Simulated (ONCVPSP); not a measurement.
## germanium: ONCV pseudisation with PBE, fully relativistic reference atom.

| Property | Result |
| --- | --- |
| Element | Ge |
| Generator | ONCVPSP 4.0.1 |
| Type | optimised norm-conserving Vanderbilt (ONCV) |
| Functional | PBE |
| Relativity | fully relativistic |
| Frozen core | [Ar] |
| Valence charge | 14 |
| Reference configuration | 3d10 4s1.5 4p2.5 |
| Partial waves | 4s: rc 1.30 bohr, ncon 5, nbas 9, qcut 5.4 1/bohr, 2 projectors, debl 2.4 Ha; 4p: rc 2.15 bohr, ncon 4, nbas 7, qcut 4.1 1/bohr, 2 projectors, debl 3.3 Ha; 3d: rc 0.65 bohr, ncon 4, nbas 8, qcut 12.3 1/bohr, 2 projectors, debl 2.1 Ha |
| Local potential | polynomial inside 0.55 bohr (lpopt 5, dvloc0 0 Ha) |
| Core correction | Teter function, fcfact 3, rcfact 1.25 |

Open shells are filled in proportion to 2j + 1.

All-electron outer shells of the reference configuration (PBE, scalar-relativistic, ld1.x):

```csv
shell,level (eV),outermost node (bohr),outermost maximum (bohr)
3s,-169.40,0.26,0.54
3p,-116.53,0.23,0.54
3d,-30.20,–,0.50
4s,-12.22,0.77,1.73
4p,-4.25,0.82,2.19
```

Q: Does this generation succeed?

A: No. ONCVPSP 4.0.1 stopped with "optimize: ERROR ps0norm > uunorm, code will stop": the continuity conditions at rc already need more norm inside rc than the all-electron wave has, so norm conservation cannot be met. It happened in the s channel.

Cost: the ONCVPSP run behind this lasted 0.31 s of wall time on one thread (processor not recorded).
